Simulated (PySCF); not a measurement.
## A series of derivatives of C=N[SiH2]P

Parent skeleton `[CH2:1]=[N:2][SiH2:3][PH2:4]`; one hydrogen on atom 1 is replaced by X. Hydrogens on one atom are averaged.

Theoretical values (PySCF 2.14): geometry: GFN2-xTB, σ from GIAO-PBE0/pcSseg-1. Non-relativistic, rapidly exchanging positions averaged, one conformer, no solvent model.

δ = σ(ref) − σ, references computed at the same level: $^{13}$C and $^{29}$Si and $^{1}$H against TMS; NH3 for $^{15}$N; $^{31}$P vs H3PO4.

Parent (X = H): C1 172.8, N2 422.9, Si3 -39.4, P4 -293.8, H(C1) 8.71, H(Si3) 5.59, H(P4) 1.02 ppm. Effects are Δδ = δ(X) − δ(H), positive for deshielding.

Known members:
```json
{"X": "CH=NH", "C1": "-1.5", "N2": "-1.5", "Si3": "-3.4", "P4": "+32.2", "H(C1)": "-0.59", "H(Si3)": "-0.14", "H(P4)": "+0.34"}
{"X": "tBu", "C1": "+22.2", "N2": "-60.7", "Si3": "-15.8", "P4": "-10.5", "H(C1)": "+0.24", "H(Si3)": "+0.30", "H(P4)": "+0.10"}
{"X": "iPr", "C1": "+16.4", "N2": "-55.7", "Si3": "-4.7", "P4": "+0.6", "H(C1)": "-0.28", "H(Si3)": "-0.03", "H(P4)": "-0.07"}
```

Four more derivatives gave (Δδ, ppm):
| compound | C1 | N2 | Si3 | P4 | H(C1) | H(Si3) | H(P4) |
| --- | --- | --- | --- | --- | --- | --- | --- |
| 1 | -22.1 | -157.3 | -13.1 | -10.4 | -0.43 | +0.24 | +0.07 |
| 2 | +7.8 | -56.2 | -5.3 | +3.5 | +0.08 | -0.01 | -0.12 |
| 3 | +12.4 | -48.6 | -5.4 | -4.6 | -0.05 | -0.01 | +0.14 |
| 4 | -13.1 | -13.7 | -11.5 | +20.3 | -0.42 | -0.16 | +0.25 |

Their substituents are CH2SiH3, N-pyrrolyl, nPr, propynyl. Which is which?

Answers

1: X = N-pyrrolyl (P[SiH2]/N=C\n1cccc1); 2: X = CH2SiH3 ([SiH3]C/C=N/[SiH2]P); 3: X = nPr (CCC/C=N/[SiH2]P); 4: X = propynyl (CC#C/C=N\[SiH2]P).

Experimental scales use liquid or dissolved standards, which lie at an offset from isolated NH3 (liquid NH3: subtract about 20 ppm) and H3PO4. Unscaled 15N shifts of sp2 nitrogen come out 20 to 40 ppm too high even then.

Run times: 8 timed runs behind this (PBE0/pcSseg-1 NMR shielding; inputs of 10 to 22 atoms) took 14 to 55 s of wall time each (median 38 s), on one thread of various Arm Neoverse and Intel Xeon processors. The hosts were shared, so the times are rough.
